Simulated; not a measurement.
Results of a calculation; reference values are marked as such.
All-electron atom: Pa2+ in [Rn] 5f1.5 6d1 7p0.5 (fractional occupations, a model configuration).

Level of theory: Dirac Kohn-Sham, PBE, spin-unpolarised, spherical densities, finite nucleus; open shells fill j = l - 1/2 first; Fermi nuclear charge, rms radius 5.6995 fm (a radial shooting solver on a logarithmic mesh with Libxc functionals).

Energy parts (eV):
part                       energy
total                  -742480.75
kinetic                 902859.51
electron-nucleus      -1908816.33
Hartree                 276221.79
exchange-correlation    -12745.73

Orbitals (lengths in bohr, moments of r in powers of bohr; r(90%) holds 90 % of the orbital's charge):
1s1/2: occ. 2; eigenvalue (eV) -112644.8; r(90%) 0.0257; <r^2> 0.0002703
2s1/2: occ. 2; eigenvalue (eV) -20964.83; r(90%) 0.0909; <r^2> 0.003988
2p1/2: occ. 2; eigenvalue (eV) -20228.47; r(90%) 0.0788; <r^2> 0.002751
2p3/2: occ. 4; eigenvalue (eV) -16603.53; r(90%) 0.0922; <r^2> 0.003918
3s1/2: occ. 2; eigenvalue (eV) -5283.653; r(90%) 0.221; <r^2> 0.02579
3p1/2: occ. 2; eigenvalue (eV) -4944.582; r(90%) 0.213; <r^2> 0.02317
3p3/2: occ. 4; eigenvalue (eV) -4111.890; r(90%) 0.238; <r^2> 0.02931
3d3/2: occ. 4; eigenvalue (eV) -3565.464; r(90%) 0.213; <r^2> 0.02203
3d5/2: occ. 6; eigenvalue (eV) -3395.491; r(90%) 0.220; <r^2> 0.02367
4s1/2: occ. 2; eigenvalue (eV) -1347.776; r(90%) 0.467; <r^2> 0.1200
4p1/2: occ. 2; eigenvalue (eV) -1194.682; r(90%) 0.470; <r^2> 0.1198
4p3/2: occ. 4; eigenvalue (eV) -978.8419; r(90%) 0.521; <r^2> 0.1476
4d3/2: occ. 4; eigenvalue (eV) -732.4160; r(90%) 0.531; <r^2> 0.1476
4d5/2: occ. 6; eigenvalue (eV) -692.5867; r(90%) 0.546; <r^2> 0.1566
4f5/2: occ. 6; eigenvalue (eV) -369.0930; r(90%) 0.559; <r^2> 0.1518
4f7/2: occ. 8; eigenvalue (eV) -358.8260; r(90%) 0.567; <r^2> 0.1563
5s1/2: occ. 2; eigenvalue (eV) -308.8902; r(90%) 0.964; <r^2> 0.5215
5p1/2: occ. 2; eigenvalue (eV) -249.9196; r(90%) 1.01; <r^2> 0.5685
5p3/2: occ. 4; eigenvalue (eV) -199.6843; r(90%) 1.13; <r^2> 0.7012
5d3/2: occ. 4; eigenvalue (eV) -112.9866; r(90%) 1.30; <r^2> 0.9000
5d5/2: occ. 6; eigenvalue (eV) -105.5571; r(90%) 1.34; <r^2> 0.9581
6s1/2: occ. 2; eigenvalue (eV) -60.6261; r(90%) 2.13; <r^2> 2.522
6p1/2: occ. 2; eigenvalue (eV) -43.5520; r(90%) 2.40; <r^2> 3.144
6p3/2: occ. 4; eigenvalue (eV) -35.0883; r(90%) 2.71; <r^2> 4.011
5f5/2: occ. 1.5; eigenvalue (eV) -17.8409; r(90%) 2.37; <r^2> 2.653
5f7/2: occ. 0; eigenvalue (eV) -17.0767; r(90%) 2.44; <r^2> 2.796
6d3/2: occ. 1; eigenvalue (eV) -15.7138; r(90%) 3.96; <r^2> 8.089
6d5/2: occ. 0; eigenvalue (eV) -15.0083; r(90%) 4.11; <r^2> 8.704
7p1/2: occ. 0.5; eigenvalue (eV) -11.6711; r(90%) 5.90; <r^2> 19.16
7p3/2: occ. 0; eigenvalue (eV) -10.3768; r(90%) 6.50; <r^2> 23.39

The highest occupied level is 7p1/2 at -11.671 eV. The configuration is held as typed, so some empty levels lie below it. The density falls to 0.001 e/bohr^3 at r = 4.43 bohr. Summed over all electrons, <r^2> = 68.60 bohr^2, which gives a Langevin (diamagnetic) susceptibility term of -54.3 x 10^-6 cm^3/mol.

The run behind this took 0.24 s of wall time on one thread (processor not recorded).
